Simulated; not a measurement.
Results at the PBE0-D4/def2-TZVP geometry: HOMO–LUMO gap (B3LYP/def2-TZVPP) 6.56 eV; HOMO–LUMO gap (PBE0/def2-TZVPP) 6.98 eV; LUMO energy (B3LYP/def2-TZVPP) -1.74 eV.

Each molecule was computed in one conformer, which needn't be the lowest.

Which molecule gave them?
A. `O[Si@@H](Cl)[Si@@H](O)Cl`
B. `C=C[SiH](O)O[SiH2]O`
C. `Cl[SiH](Cl)[O][GeH3]`
D. `F[SiH](F)/C=C\[SiH3]`

D. The others give `Cl[SiH](Cl)[O][GeH3]`: 8.23, 8.74, -0.46; `C=C[SiH](O)O[SiH2]O`: 7.01, 7.47, -0.96; `O[Si@@H](Cl)[Si@@H](O)Cl`: 6.73, 7.12, -1.08.

B3LYP here is the variant with VWN-RPA as its local correlation; programs differ in this.

Wall-clock time of a run on species here: PBE0-D4/def2-TZVP vibrational analysis, 2.5 min. It ran on 4 threads of AMD EPYC 7B13. Shared host; development build.
